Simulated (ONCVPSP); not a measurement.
PBE ONCV dataset for Tm (Z = 69), fully relativistic all-electron reference.

Input for ONCVPSP 4.0.1:

```
# ATOM AND REFERENCE CONFIGURATION
# atsym  z   nc   nv     iexc    psfile
  Tm 69.00   10    4        4      upf
#
#   n    l    f
    1    0    2.00
    2    0    2.00
    2    1    6.00
    3    0    2.00
    3    1    6.00
    3    2   10.00
    4    0    2.00
    4    1    6.00
    4    2   10.00
    4    3   12.00
    5    0    2.00
    5    1    6.00
    5    2    1.00
    6    0    2.00
#
# PSEUDOPOTENTIAL AND OPTIMIZATION
# lmax
    3
#
#   l,   rc,      ep,       ncon, nbas, qcut
    0    1.65    0.00    4    9    9.40
    1    2.35    0.00    4    8    5.50
    2    3.55    0.00    4    8    4.80
    3    3.60    0.13    4    8    3.00
#
# LOCAL POTENTIAL
# lloc, lpopt,  rc(5),   dvloc0
    4    5    1.10    6.00
#
# VANDERBILT-KLEINMAN-BYLANDER PROJECTORs
# l, nproj, debl
    0    2    3.40
    1    2    1.90
    2    3    1.10
    3    2    1.80
#
# MODEL CORE CHARGE
# icmod, fcfact, rcfact
    3    5.00    1.65
#
# LOG DERIVATIVE ANALYSIS
# epsh1, epsh2, depsh
   -4.00    5.00    0.02
#
# OUTPUT GRID
# rlmax, drl
    6.00    0.01
#
# TEST CONFIGURATIONS
# ncnf
    4
# nvcnf
#   n    l    f
    4
    5    0    2.00
    5    1    6.00
    5    2    1.00
    6    0    1.00
#
    4
    5    0    2.00
    5    1    6.00
    5    2    1.00
    6    0    0.00
#
    4
    5    0    2.00
    5    1    6.00
    5    2    0.00
    6    0    0.00
#
    4
    5    0    2.00
    5    1    5.00
    5    2    1.00
    6    0    2.00
#
```

Command:

```bash
oncvpspr.x < Tm.dat > Tm.out
```

The program printed (shortened: citation, most of the input echo, consistency checks and plot data are left out):

```
ONCVPSP  (Optimized Norm-Conservinng Vanderbilt PSeudopotential)
relativistic version 4.0.1

#   n    l    f        energy (Ha)
    1    0    2.00    -2.1765176D+03
    2    0    2.00    -3.6721310D+02
    2    1    6.00    -3.1396181D+02    -3.4998372D+02
    3    0    2.00    -8.2758640D+01
    3    1    6.00    -6.7579998D+01    -7.5185586D+01
    3    2   10.00    -5.3013788D+01    -5.4675438D+01
    4    0    2.00    -1.6527670D+01
    4    1    6.00    -1.1760825D+01    -1.3482138D+01
    4    2   10.00    -6.4384966D+00    -6.7525108D+00
    4    3   12.00    -3.2998714D-01    -3.7656305D-01
    5    0    2.00    -2.1146382D+00
    5    1    6.00    -1.0526083D+00    -1.2754164D+00
    5    2    1.00    -6.8218626D-02    -7.9457534D-02
    6    0    2.00    -1.6511083D-01

Reference configufation results
  iterations    36
  all-electron total energy (Ha)   -1.35819847D+04

Begin loop to  construct optimized pseudo wave functions
and semi-local pseudopoentials for all angular momenta

Calculating optimized projector #   1

 for l=   0

    Fraction of norm inside rc  0.864644
    Optimizing pswf for qcut=   9.39 a_B^-1,  ecut=  44.13 Ha
    Residual kinetic energy error=  8.15D-09 Ha
 ERROR pspot:  first pseudo wave function has node,          program will stop
 ERROR pspot: try changing psp parameters for this l
```

The run stopped because the optimised pseudo-wave of the first projector has a node, so the radial equation cannot be inverted for a potential.

The run took about 0.29 s on one core of a shared server CPU.
